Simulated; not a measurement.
C₄H₁₂BN₂, charge +1, singlet, geometry from GFN2-xTB (a state made from the parent by changing its charge). Base run: PBE0/STO-3G run with an electronic-structure code.

Input for the program:
Input:
```yaml
crystal:
  periodic: [false, false, false]
  atoms:
    - {symbol: C, position_ang: [2.01675886, 0.23151168, 1.38294083]}
    - {symbol: N, position_ang: [1.32234324, -0.02205322, 0.12666687]}
    - {symbol: C, position_ang: [2.23379594, -0.30239981, -0.97578143]}
    - {symbol: B, position_ang: [0.00000000, 0.00000000, -0.00000000]}
    - {symbol: N, position_ang: [-1.32234324, 0.02205322, -0.12666687]}
    - {symbol: C, position_ang: [-2.08024947, 1.21961586, -0.46748114]}
    - {symbol: C, position_ang: [-2.17030533, -1.14872773, 0.06032174]}
    - {symbol: H, position_ang: [2.68147743, 1.08821617, 1.26584784]}
    - {symbol: H, position_ang: [1.30842488, 0.43639747, 2.18144032]}
    - {symbol: H, position_ang: [2.61577666, -0.63962242, 1.65090944]}
    - {symbol: H, position_ang: [1.68350291, -0.48629500, -1.89484443]}
    - {symbol: H, position_ang: [2.90123465, 0.54761311, -1.12243654]}
    - {symbol: H, position_ang: [2.83553388, -1.18022548, -0.73737493]}
    - {symbol: H, position_ang: [-2.63374307, 1.05025871, -1.39185504]}
    - {symbol: H, position_ang: [-1.41814776, 2.07140480, -0.59936580]}
    - {symbol: H, position_ang: [-2.79208370, 1.43977688, 0.32896425]}
    - {symbol: H, position_ang: [-1.57378004, -2.02150728, 0.31276991]}
    - {symbol: H, position_ang: [-2.72492761, -1.34776757, -0.85743715]}
    - {symbol: H, position_ang: [-2.88326824, -0.95824940, 0.86338214]}
basis:
  gaussian:
    orbitals: STO-3G
hamiltonian:
  xc: pbe0
total_charge: 1
```

The bond that is stretched is that between atoms 14 and 6. A test that says stable can miss a lower solution.

The base run was repeated with changes; each row names its change, and settings that it needs were set with it.

```csv
change,ΔE vs base (eV),<S^2>,stability test says
base,0.00,0.000,minimum (restricted orbitals)
spin_polarized = on; lower_state_search = off,0.00,0.000,undecided (no full test)
spin_polarized = on; lower_state_search = standard,0.00,0.000,minimum
bond × 1.25,0.91,0.000,minimum (restricted orbitals)
spin_polarized = on; lower_state_search = off; bond × 1.25,0.91,0.000,undecided (no full test)
spin_polarized = on; lower_state_search = standard; bond × 1.25,0.91,0.000,minimum
bond × 1.5,2.66,0.000,minimum (restricted orbitals)
spin_polarized = on; lower_state_search = off; bond × 1.5,2.66,0.000,undecided (no full test)
spin_polarized = on; lower_state_search = standard; bond × 1.5,2.66,0.000,minimum
bond × 1.8,4.71,0.000,minimum (restricted orbitals)
spin_polarized = on; lower_state_search = off; bond × 1.8,4.71,0.000,undecided (no full test)
spin_polarized = on; lower_state_search = standard; bond × 1.8,4.65,0.271,minimum
bond × 2.2,6.76,0.000,minimum (restricted orbitals)
spin_polarized = on; lower_state_search = off; bond × 2.2,6.76,0.000,undecided (no full test)
spin_polarized = on; lower_state_search = standard; bond × 2.2,5.67,0.848,minimum
bond × 3.0,8.70,0.000,minimum (restricted orbitals)
spin_polarized = on; lower_state_search = off; bond × 3.0,5.97,1.000,undecided (no full test)
spin_polarized = on; lower_state_search = standard; bond × 3.0,5.97,1.000,minimum
```

Where a bond breaks into two radicals, a solution with restricted orbitals usually stops being the lowest and lies too high; an unrestricted one lies lower at the price of spin contamination, which <S^2> shows.
